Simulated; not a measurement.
Results of a calculation; reference values are marked as such.
Minus the highest occupied eigenvalue as an estimate of the ionisation energy, Tb20+ to Tb39+. The LB94 potential has the -1/r tail that LDA and GGA lack but no energy functional. Code: a radial shooting solver on a logarithmic mesh with Libxc functionals. Model: scalar-relativistic Kohn-Sham, LB94 model potential, spin-polarised, spherical densities, finite nucleus; open shells are filled with parallel spins first (spin-orbit coupling, left out, can overturn this in heavy ions); Fermi nuclear charge, rms radius 5.06 fm.

species,configuration,HOMO,-e(HOMO) (eV),<r> (bohr),"IE, NIST (eV)",kind
Tb20+,[Kr] 4d9,4d down,654.44,0.562,651,theory
Tb21+,[Kr] 4d8,4d down,693.81,0.556,690,theory
Tb22+,[Kr] 4d7,4d down,733.84,0.549,732,theory
Tb23+,[Kr] 4d6,4d down,774.53,0.543,772,theory
Tb24+,[Kr] 4d5,4d up,821.52,0.538,816,theory
Tb25+,[Kr] 4d4,4d up,863.62,0.533,866,theory
Tb26+,[Kr] 4d3,4d up,906.34,0.527,909,theory
Tb27+,[Kr] 4d2,4d up,949.70,0.521,954,theory
Tb28+,[Kr] 4d1,4d up,993.69,0.516,997,theory
Tb29+,[Kr],4p,1180.9,0.507,1165,theory
Tb30+,[Ar] 3d10 4s2 4p5,4p down,1226.3,0.502,1208,theory
Tb31+,[Ar] 3d10 4s2 4p4,4p down,1272.3,0.498,1256,theory
Tb32+,[Ar] 3d10 4s2 4p3,4p up,1322.7,0.496,1301,theory
Tb33+,[Ar] 3d10 4s2 4p2,4p up,1369.6,0.492,1393,theory
Tb34+,[Ar] 3d10 4s2 4p1,4p up,1417.0,0.488,1443,theory
Tb35+,[Ar] 3d10 4s2,4s,1576.8,0.473,1559,theory
Tb36+,[Ar] 3d10 4s1,4s up,1627.5,0.470,1610,semi-emp.
Tb37+,[Ar] 3d10,3d,2750.3,0.210,2750,theory
Tb38+,[Ar] 3d9,3d down,2856.1,0.208,2852,theory
Tb39+,[Ar] 3d8,3d down,2963.2,0.206,2961,theory

Reference values: NIST Atomic Spectra Database (exp. = measured, semi-emp. = semi-empirical, theory = theoretical value adopted there). Open shells are spherical and high-spin; term and fine-structure splittings are not resolved. Spin-orbit splitting is averaged out at the scalar-relativistic level.

Cost: 20 timed runs behind this needed 0.13 to 0.2 s of wall time each (median 0.17 s), on one thread (processor not recorded).
